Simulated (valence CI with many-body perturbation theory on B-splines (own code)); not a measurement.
**Run record, At LXIV**

Computed by configuration interaction combined with many-body perturbation theory (CI+MBPT): four valence electrons over a frozen Dirac-Fock core [Ar], radial functions for each j: 5 s, 5 p, 3 d, 3 f, with the one-electron correlation potential Σ1 (screened to all orders), the two-electron term Σ2, the three-electron term Σ3, Breit, model QED; selected single and double excitations, second order for the rest, scaled by the run's own slope (own B-spline code, finite nucleus).

Command, and the settings that its task file holds:

```sh
python run_cv.py task.json out
```

```
atom At  Z=85  mass_number=210  rms_radius_fm=5.5391
core [Ar]
valence 3d4
avg = 1
basis = S
breit = 1
cap = 10000
capref = 1200
cscale = 1
de = 0.0
dress = 0
eps = 2e-08
extrap = 1
h = 0.27
hh = 1
l2 = 3
lcore = 6
maxit = 60
n2 = 5
natural = 0
nlev = 20
nno = [2, 2, 1, 1, 0]
nroot = 26
nsp = [3, 3, 2, 2, 0]
pt2 = 1
qed = 1
rpa = 1
s1 = 1
s2 = 1
s3 = 1
screen = 1
tol = 2e-05
whole = 1
```

It took 13 s on 1 thread of Arm Neoverse V1, with other jobs on the host.

Log. The first blocks belong to the next ion, which gives the ionisation energy. Fields: 2J, parity (1 odd), roots, reference size, generating configurations, candidates as configurations/state functions, variational space P, stored matrix elements, Davidson steps; e2 is the range of second-order energies in hartree. The first line gives the box (bohr), its intervals, the orbitals and the steps of their self-consistent field. Window is the range of levels sought, series limit the energy at which the first omitted orbital would enter, core excitation an estimate of the first excitation out of the core, left out the lowest levels not solved, and shifts from estimates the range by which levels moved from their first estimate, all in cm⁻¹.

```
rmax 1.8 intervals 55 orbitals 27 references ['3d4', '3d3 4s', '3d3 4p'] scf 3 t 0.8
2J=3 par=0 roots 2 ref 27 generators 3 cand 367/838 P 275/631 nnz 0 it 0
2J=3 par=0 roots 2 ref 27 generators 4 cand 108/234 P 335/780 nnz 0 it 0
   second order: generators 4 cand 48/85 e2 -0.00000 -0.00000
reference levels 556, estimated 24, window 2345974 1/cm; series limit 37741771, core excitation 2932468
2J=0 par=0 roots 3 ref 17 generators 4 cand 175/278 P 458/784 nnz 0 it 0
2J=0 par=0 roots 3 ref 17 generators 4 cand 88/133 P 503/859 nnz 0 it 0
   second order: generators 6 cand 567/1317 e2 -0.00000 -0.00000
2J=2 par=0 roots 3 ref 36 generators 3 cand 280/1041 P 416/1869 nnz 0 it 3
2J=2 par=0 roots 3 ref 36 generators 3 cand 146/456 P 500/2179 nnz 0 it 3
   second order: generators 3 cand 62/146 e2 -0.00000 -0.00000
2J=8 par=0 roots 4 ref 42 generators 4 cand 222/1095 P 439/2456 nnz 0 it 3
2J=8 par=0 roots 4 ref 42 generators 4 cand 107/564 P 510/2835 nnz 2e+06 it 3
   second order: generators 4 cand 36/185 e2 -0.00000 -0.00000
2J=4 par=0 roots 4 ref 51 generators 3 cand 255/1418 P 461/2645 nnz 1.7e+06 it 3
2J=4 par=0 roots 4 ref 51 generators 4 cand 122/665 P 550/3154 nnz 2.4e+06 it 4
   second order: generators 4 cand 33/156 e2 -0.00000 -0.00000
2J=6 par=0 roots 4 ref 49 generators 3 cand 292/1573 P 383/2544 nnz 1.7e+06 it 3
2J=6 par=0 roots 4 ref 49 generators 3 cand 174/850 P 487/3194 nnz 2.6e+06 it 4
   second order: generators 3 cand 70/200 e2 -0.00000 -0.00000
2J=10 par=0 roots 2 ref 25 generators 2 cand 267/919 P 323/1797 nnz 0 it 4
2J=10 par=0 roots 2 ref 25 generators 2 cand 157/392 P 376/2015 nnz 0 it 3
   second order: generators 2 cand 104/174 e2 -0.00000 -0.00000
2J=12 par=0 roots 2 ref 14 generators 2 cand 153/401 P 340/1291 nnz 0 it 0
2J=12 par=0 roots 2 ref 14 generators 2 cand 54/124 P 370/1369 nnz 0 it 3
   second order: generators 2 cand 24/46 e2 -0.00000 -0.00000
left out: unestimated 3481017, estimated 2672204, shifts from estimates -4 to 1
operators 0.9
```

The Davidson iterations converged. The settings are bad on purpose, so the numbers may not be properties of the ion.

The last digits are not significant, and no measured levels were compared; by estimate large intervals hold to a few tenths of a per cent, small ones and those within an open d or f shell to about a per cent. The list stops below the first excitations out of the core. Only levels of the ground parity were solved; by the run's estimate the other parity begins above the list, which can be wrong where configurations are misplaced.

* Valence energy: -1076.077 hartree
* Ionisation energy: 7068.2 eV (NIST: 7068 ± 19 eV (theoretical))
* Reference configurations for the orbitals: 3d4, 3d3 4s, 3d3 4p
* Radial orbitals: 27
* Box radius: 1.791 bohr
* Largest variational space: 3194
* Lowest levels: (3d3/2^4) J=0 0, (3d3/2^3 3d5/2) J=1 1045500, (3d3/2^3 3d5/2) J=4 1154500, (3d3/2^3 3d5/2) J=2 1199100, (3d3/2^3 3d5/2) J=3 1228500, (3d3/2^2 3d5/2^2) J=2 2171000, (3d3/2^2 3d5/2^2) J=0 2175200, (3d3/2^2 3d5/2^2) J=4 [a] 2198100, (3d3/2^2 3d5/2^2) J=3 [a] 2220900, (3d3/2^2 3d5/2^2) J=5 2246900, (3d3/2^2 3d5/2^2) J=6 2270600, (3d3/2^2 3d5/2^2) J=1 2312500, (3d3/2^2 3d5/2^2) J=3 [b] 2329900, (3d3/2^2 3d5/2^2) J=4 [b] 2336400 cm⁻¹

Levels are named by their leading jj configuration (3d3/2^4 stands for four electrons in 3d with j = 3/2), which in mixed levels can hold well under half, so a name can repeat and another be missing. Letters in brackets count levels of one name in rising energy.
